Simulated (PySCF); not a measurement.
## ²⁹Si chemical shifts

[PySCF 2.14: structure optimised with GFN2-xTB; shielding tensors at PBE0/pcSseg-1 (GIAO); single conformer; rapidly exchanging positions averaged; relativity neglected; no solvent]

Shieldings were converted by a linear fit to measured shifts: ²⁹Si: δ = 279.94 − 0.822σ (rms 8.9 ppm, 72 shifts, 25.8 ppm with the 6 outliers that the fit left out vs TMS, solution or neat liquid). Occasional misses reach two or three times the rms, and more in compound classes unlike the fitted ones.

Question: Give the ²⁹Si shifts of `CCS[C@@H]1C[Si@H]1CC`, `O=C[SiH2][C@@H](C[SiH3])[SiH2]P`, `C=C/C(=C/[C@H]([SiH3])C#N)[SiH2]F`, `N#C[C@@H]1[SiH2][C@@H]([SiH3])C/C1=C\F`, `C=C(C)[SiH2]/C(F)=C\[SiH2]C#N`, `N#C[C@@H]1CC[SiH2]/C(=C/F)[SiH2]1`, `C[SiH2]/C(F)=C/C=O`.

Answer: 
| compound | environment | δ (ppm) |
| --- | --- | --- |
| CCS[C@@H]1C[Si@H]1CC | silicon bonded to 3 C, H, in a 3-membered ring | -91.4 |
| [O:1]=[CH:2][SiH2:3][C@@H:4]([CH2:5][SiH3:6])[SiH2:7][PH2:8] | Si7: silicon bonded to C, P, 2 H | -37.3 |
| [O:1]=[CH:2][SiH2:3][C@@H:4]([CH2:5][SiH3:6])[SiH2:7][PH2:8] | Si3: silicon bonded to 2 C, 2 H | -56.0 |
| [O:1]=[CH:2][SiH2:3][C@@H:4]([CH2:5][SiH3:6])[SiH2:7][PH2:8] | Si6: silicon bonded to C, 3 H | -65.0 |
| [CH2:1]=[CH:2]/[C:3](=[CH:4]/[C@H:5]([SiH3:6])[C:7]#[N:8])[SiH2:9][F:10] | Si9: silicon bonded to C, F, 2 H | -5.8 |
| [CH2:1]=[CH:2]/[C:3](=[CH:4]/[C@H:5]([SiH3:6])[C:7]#[N:8])[SiH2:9][F:10] | Si6: silicon bonded to C, 3 H | -51.2 |
| [N:1]#[C:2][C@@H:3]1[SiH2:4][C@@H:5]([SiH3:6])[CH2:7]/[C:8]1=[CH:9]\[F:10] | Si4: silicon bonded to 2 C, 2 H, in a 5-membered ring | -19.0 |
| [N:1]#[C:2][C@@H:3]1[SiH2:4][C@@H:5]([SiH3:6])[CH2:7]/[C:8]1=[CH:9]\[F:10] | Si6: silicon bonded to C, 3 H | -62.8 |
| [CH2:1]=[C:2]([CH3:3])[SiH2:4]/[C:5]([F:6])=[CH:7]\[SiH2:8][C:9]#[N:10] | Si4: silicon bonded to 2 C, 2 H | -50.9 |
| [CH2:1]=[C:2]([CH3:3])[SiH2:4]/[C:5]([F:6])=[CH:7]\[SiH2:8][C:9]#[N:10] | Si8: silicon bonded to 2 C, 2 H | -73.0 |
| [N:1]#[C:2][C@@H:3]1[CH2:4][CH2:5][SiH2:6]/[C:7](=[CH:8]/[F:9])[SiH2:10]1 | Si6: silicon bonded to 2 C, 2 H, in a 6-membered ring | -46.7 |
| [N:1]#[C:2][C@@H:3]1[CH2:4][CH2:5][SiH2:6]/[C:7](=[CH:8]/[F:9])[SiH2:10]1 | Si10: silicon bonded to 2 C, 2 H, in a 6-membered ring | -47.8 |
| C[SiH2]/C(F)=C/C=O | silicon bonded to 2 C, 2 H | -45.2 |

Question: Order these by ²⁹Si shift, lowest first.
A. O=C=C(F)CC[SiH3]
B. CCS[C@@H]1C[Si@H]1CC
C. C=C(C#N)/C=N/[SiH2]P

Answer: B (-91.4 ppm, silicon bonded to 3 C, H, in a 3-membered ring), A (-64.9 ppm, silicon bonded to C, 3 H), C (-40.6 ppm, silicon bonded to N, P, 2 H).

Cost: 10 timed runs behind this (PBE0/pcSseg-1 NMR shielding; inputs of 14 to 22 atoms) took 27 s to 3 min of wall time each (median 1.7 min), on one thread of various Arm Neoverse and Intel Xeon processors. The hosts were shared with other jobs, which can slow a run.
